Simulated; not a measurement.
Problem. The mean radii <r> (bohr) of the occupied orbitals of an atom or ion are listed with their occupations. Method: scalar-relativistic Kohn-Sham, PBEsol, spin-polarised, spherical densities, finite nucleus; Fermi nuclear charge, rms radius of each element as measured or else 0.836 A^(1/3) + 0.57 fm; computed with a radial shooting solver on a logarithmic mesh with Libxc functionals.

orbital  occ.      <r>
1s up       1  0.01366
1s down     1  0.01366
2s up       1  0.05735
2s down     1  0.05735
2p up       3  0.05341
2p down     3  0.05341
3s up       1   0.1479
3s down     1   0.1479
3p up       3   0.1521
3p down     3   0.1521
3d up       5   0.1384
3d down     5   0.1384
4s up       1   0.3204
4s down     1   0.3204
4p up       3   0.3450
4p down     3   0.3450
4d up       5   0.3581
4d down     5   0.3580
4f up       7   0.3546
4f down     7   0.3545
5s up       1   0.6670
5s down     1   0.6664
5p up       3   0.7505
5p down     3   0.7493
5d up       5   0.8793
5d down     5   0.8769
6s up       1    1.426
6s down     1    1.428
6p up       3    1.685
6p down     2    1.694
5f up       2    1.283

Name the element and its charge. Open shells, if any, are filled with parallel spins first.

Solution. Z = 92, uranium, charge +5: U5+ in [Hg] 5f2 6p5. The 1s radius gives Z: for a bare nucleus <r> = (2 gamma + 1)/(2Z) with gamma = sqrt(1 - (Z/c)^2), 0.01349 bohr for Z = 92, and screening makes it slightly larger (0.01366 here). The occupations add up to 87, and the charge is Z minus that.

Time and hardware: the run behind this needed 0.32 s of wall time on one thread (processor not recorded).
